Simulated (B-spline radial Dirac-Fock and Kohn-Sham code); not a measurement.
# Core and valence levels of Se⁶⁺

System: selenium as Se⁶⁺ in the configuration [Ar] 3d10, inside a Watson sphere of charge -6 and radius 1.6 Å (a model of the Madelung potential; inside it an electron's potential energy is raised by 54.0 eV); nuclear rms radius 4.14 fm (A = 80).

The run's input, task.json:

```json
{"items": [{
  "Z": 34,
  "q": 6,
  "cfg": [[1, 0, 2], [2, 0, 2], [2, 1, 6], [3, 0, 2], [3, 1, 6], [3, 2, 10]],
  "A": 80,
  "rrms": 4.14,
  "watson": [-6, 1.6],
  "do": ["binding"]
}]}
```

Command: `python xray_run.py task.json out`

Calculated with a radial finite-basis atomic code, using multi-electron Dirac-Fock with separately optimised hole states, Breit and Lamb-shift corrections added in first order. Correlation energy is missing from these numbers. Energies are counted from the vacuum level.

All terms are in eV, carry their sign (relaxation lowers the binding energy) and add up to the binding energy; ⟨r⟩ is the mean radius of the orbital in the initial state.

```
  subshell  −ε (Koopmans)  relaxation   Gaunt  retardation    QED  binding energy  ⟨r⟩ (bohr)
    K (1s)        12781.0      -46.77  -19.67         1.33  -8.93         12707.0       0.044
   L1 (2s)         1731.3      -21.50   -1.44         0.05  -0.98          1707.4       0.195
L2 (2p1/2)         1550.5      -23.76   -2.71         0.29   0.11          1524.4       0.168
L3 (2p3/2)         1508.3      -23.33   -1.91         0.32   0.01          1483.4       0.172
   M1 (3s)          283.3       -4.03   -0.17         0.00  -0.16           279.0       0.571
M2 (3p1/2)          219.9       -4.02   -0.32         0.04   0.01           215.6       0.579
M3 (3p3/2)          213.7       -3.85   -0.20         0.04   0.00           209.7       0.588
M4 (3d3/2)          104.1       -3.98   -0.04         0.00   0.01           100.1       0.609
M5 (3d5/2)          103.1       -3.91    0.01         0.00   0.01           99.21       0.613
```

For the deepest level, K (1s), the Breit terms make up -0.144 % of the binding energy, QED -0.070 % and orbital relaxation -0.368 %.

Spin-orbit splittings: 2p 41.02 eV, 3p 5.97 eV, 3d 0.87 eV.
